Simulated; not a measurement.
Consider the isomerisation: `C=C([SiH3])BC` → `BC(=C)C[SiH3]`.

Program: an electronic-structure code. Geometries: PBE0-D4/def2-TZVP. ΔE: electronic, gas phase. CBS: MP2 limit from def2 TZ/QZ plus the TZ coupled-cluster correction, frozen cores. DFT in def2-TZVPP. B3LYP here is the variant with VWN-RPA as its local correlation; programs differ in this. One conformer a species, not always the lowest.

`C=C([SiH3])BC`:

Z-matrix (Å, degrees):
```
Si
C 1 1.868
H 1 1.489 2 110.9
H 1 1.489 2 110.0 3 -120.4
H 1 1.489 2 110.8 3 119.2
B 2 1.553 1 122.5 3 -60.4
C 2 1.343 1 119.8 3 119.5
C 6 1.557 2 124.7 1 -1.2
H 6 1.205 2 116.6 1 -179.4
H 7 1.089 2 123.2 1 -0.0
H 7 1.089 2 120.9 1 -180.0
H 8 1.094 6 111.9 2 137.7
H 8 1.100 6 107.1 2 -108.2
H 8 1.092 6 116.0 2 11.7
```

`BC(=C)C[SiH3]`:

Cartesian coordinates in Å:
```
B -0.487 -1.121 1.486
C -0.261 0.216 0.752
C 0.330 1.205 1.444
C -0.676 0.398 -0.678
Si 0.612 -0.350 -1.832
H -0.106 -1.240 2.614
H -1.050 -2.036 0.955
H 0.508 2.192 1.020
H 0.651 1.048 2.468
H -1.628 -0.104 -0.875
H -0.797 1.455 -0.940
H 1.885 0.410 -1.716
H 0.149 -0.308 -3.246
H 0.871 -1.765 -1.450
```

```
             level  ΔE (kJ/mol)  difference from CCSD(T)/CBS
            PBE-D4         47.1                          1.2
         r2SCAN-D4         48.8                          2.9
           PBE0-D4         47.2                          1.3
          B3LYP-D4         46.3                          0.4
           ωB97X-V         45.7                         -0.2
           ωB97M-V         47.5                          1.6
            B2PLYP         46.6                          0.7
               PBE         47.9                          2.0
            r2SCAN         49.0                          3.1
              PBE0         47.9                          2.0
             B3LYP         47.7                          1.8
     HF/def2-TZVPP         46.7                          0.8
    MP2/def2-TZVPP         44.1                         -1.8
SCS-MP2/def2-TZVPP         42.9                         -3.0
   CCSD/def2-TZVPP         45.6                         -0.3
CCSD(T)/def2-TZVPP         45.1                         -0.8
     HF/def2-QZVPP         46.5                          0.6
    MP2/def2-QZVPP         44.5                         -1.4
SCS-MP2/def2-QZVPP         43.4                         -2.5
      HF/CBS(def2)         46.5                          0.6
     MP2/CBS(def2)         44.8                         -1.1
    CCSD/CBS(def2)         46.3                          0.4
       CCSD(T)/CBS         45.9                            0
```

Largest T1 diagnostic among the species: 0.011.

CCSD(T)/CBS has its own doubt, a few kJ/mol and more with outer-core shells, so smaller differences from it don't rank the levels.

Wall times of runs on species here (14 atoms): PBE-D4/def2-TZVPP single point (2 runs), 2.2 to 5.5 s each; B97M-V/def2-TZVPP single point, 4.7 s; B3LYP-D4/def2-TZVPP single point (2 runs), 3.3 to 11 s each; wB97M-V/def2-TZVPP single point (2 runs), 6.5 to 23 s each; MP2/def2-QZVPP single point (2 runs), 35 to 55 s each; CCSD(T)/def2-TZVPP single point (2 runs), 2.5 to 6 min each. They ran on 4 threads of Arm Neoverse N1 or Intel Xeon 6975P-C. The hosts were shared, so the times are rough. The program was a development build.
